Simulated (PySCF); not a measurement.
dimethylsilyl(trimethyl)silane (C₅H₁₆Si₂), SMILES C[SiH](C)[Si](C)(C)C. Atoms are numbered in the order given.

```xyz
23

Si     1.2157    -0.2060    -0.6455
C      2.0650     1.4893    -0.6880
C      2.1935    -1.3875     0.4705
Si    -0.9887     0.0126     0.1407
C     -1.9720     1.1801    -0.9813
C     -1.8376    -1.6802     0.1916
C     -0.9364     0.7340     1.8939
H      1.2060    -0.7671    -2.0375
H      3.1040     1.4085    -1.0472
H      2.0885     1.9363     0.3194
H      1.5292     2.1853    -1.3534
H      1.7339    -2.3888     0.4877
H      3.2341    -1.4976     0.1238
H      2.2193    -1.0102     1.5060
H     -1.5068     2.1785    -1.0219
H     -3.0040     1.3037    -0.6116
H     -2.0255     0.7911    -2.0111
H     -2.8678    -1.5916     0.5763
H     -1.2922    -2.3791     0.8466
H     -1.8889    -2.1302    -0.8131
H     -1.9548     0.8530     2.3010
H     -0.3749     0.0776     2.5786
H     -0.4523     1.7242     1.9033
```
Charge 0, spin multiplicity 1.

Coordinates come from a B3LYP-D3(BJ)/def2-SVP optimisation. The values are those of a single conformer.

The numbers are results of PySCF with HF/def2-SVP, not measurements.

Atomic charges (e):

```json
[
 {"atom": "Si1", "meta-Löwdin": "0.61", "Löwdin": "0.48", "IAO": "0.73", "Mulliken": "0.57"},
 {"atom": "C2", "meta-Löwdin": "-0.50", "Löwdin": "-0.26", "IAO": "-0.65", "Mulliken": "-0.39"},
 {"atom": "C3", "meta-Löwdin": "-0.50", "Löwdin": "-0.26", "IAO": "-0.65", "Mulliken": "-0.39"},
 {"atom": "Si4", "meta-Löwdin": "0.76", "Löwdin": "0.54", "IAO": "0.90", "Mulliken": "0.59"},
 {"atom": "C5", "meta-Löwdin": "-0.50", "Löwdin": "-0.25", "IAO": "-0.66", "Mulliken": "-0.37"},
 {"atom": "C6", "meta-Löwdin": "-0.50", "Löwdin": "-0.25", "IAO": "-0.66", "Mulliken": "-0.37"},
 {"atom": "C7", "meta-Löwdin": "-0.51", "Löwdin": "-0.25", "IAO": "-0.66", "Mulliken": "-0.37"},
 {"atom": "H8", "meta-Löwdin": "-0.16", "Löwdin": "-0.13", "IAO": "-0.18", "Mulliken": "-0.15"},
 {"atom": "H9", "meta-Löwdin": "0.09", "Löwdin": "0.03", "IAO": "0.12", "Mulliken": "0.06"},
 {"atom": "H10", "meta-Löwdin": "0.09", "Löwdin": "0.02", "IAO": "0.12", "Mulliken": "0.06"},
 {"atom": "H11", "meta-Löwdin": "0.09", "Löwdin": "0.03", "IAO": "0.12", "Mulliken": "0.06"},
 {"atom": "H12", "meta-Löwdin": "0.09", "Löwdin": "0.03", "IAO": "0.12", "Mulliken": "0.06"},
 {"atom": "H13", "meta-Löwdin": "0.09", "Löwdin": "0.03", "IAO": "0.12", "Mulliken": "0.06"},
 {"atom": "H14", "meta-Löwdin": "0.09", "Löwdin": "0.02", "IAO": "0.12", "Mulliken": "0.06"},
 {"atom": "H15", "meta-Löwdin": "0.09", "Löwdin": "0.02", "IAO": "0.12", "Mulliken": "0.06"},
 {"atom": "H16", "meta-Löwdin": "0.09", "Löwdin": "0.03", "IAO": "0.12", "Mulliken": "0.06"},
 {"atom": "H17", "meta-Löwdin": "0.09", "Löwdin": "0.03", "IAO": "0.12", "Mulliken": "0.06"},
 {"atom": "H18", "meta-Löwdin": "0.09", "Löwdin": "0.03", "IAO": "0.12", "Mulliken": "0.06"},
 {"atom": "H19", "meta-Löwdin": "0.09", "Löwdin": "0.02", "IAO": "0.12", "Mulliken": "0.06"},
 {"atom": "H20", "meta-Löwdin": "0.09", "Löwdin": "0.03", "IAO": "0.12", "Mulliken": "0.06"},
 {"atom": "H21", "meta-Löwdin": "0.09", "Löwdin": "0.03", "IAO": "0.12", "Mulliken": "0.06"},
 {"atom": "H22", "meta-Löwdin": "0.09", "Löwdin": "0.02", "IAO": "0.12", "Mulliken": "0.06"},
 {"atom": "H23", "meta-Löwdin": "0.09", "Löwdin": "0.02", "IAO": "0.12", "Mulliken": "0.06"}
]
```

Q: Give the Mayer and Wiberg (Löwdin basis) orders of the bonds. (Estimate from the structure and the level; the computed values follow.)

A: 
```json
[
 {"bond": "Si1–C2", "Mayer": "0.96", "Wiberg": "1.00"},
 {"bond": "Si1–C3", "Mayer": "0.96", "Wiberg": "1.00"},
 {"bond": "Si1–Si4", "Mayer": "1.00", "Wiberg": "0.95"},
 {"bond": "Si4–C5", "Mayer": "0.98", "Wiberg": "0.99"},
 {"bond": "Si4–C6", "Mayer": "0.98", "Wiberg": "0.99"},
 {"bond": "Si4–C7", "Mayer": "0.97", "Wiberg": "0.98"},
 {"bond": "Si1–H8", "Mayer": "0.96", "Wiberg": "0.95"},
 {"bond": "C2–H9", "Mayer": "0.97", "Wiberg": "0.98"},
 {"bond": "C2–H10", "Mayer": "0.97", "Wiberg": "0.98"},
 {"bond": "C2–H11", "Mayer": "0.97", "Wiberg": "0.98"},
 {"bond": "C3–H12", "Mayer": "0.97", "Wiberg": "0.98"},
 {"bond": "C3–H13", "Mayer": "0.97", "Wiberg": "0.98"},
 {"bond": "C3–H14", "Mayer": "0.97", "Wiberg": "0.98"},
 {"bond": "C5–H15", "Mayer": "0.97", "Wiberg": "0.98"},
 {"bond": "C5–H16", "Mayer": "0.97", "Wiberg": "0.97"},
 {"bond": "C5–H17", "Mayer": "0.97", "Wiberg": "0.98"},
 {"bond": "C6–H18", "Mayer": "0.97", "Wiberg": "0.97"},
 {"bond": "C6–H19", "Mayer": "0.97", "Wiberg": "0.98"},
 {"bond": "C6–H20", "Mayer": "0.97", "Wiberg": "0.98"},
 {"bond": "C7–H21", "Mayer": "0.97", "Wiberg": "0.97"},
 {"bond": "C7–H22", "Mayer": "0.97", "Wiberg": "0.98"},
 {"bond": "C7–H23", "Mayer": "0.97", "Wiberg": "0.98"}
]
```
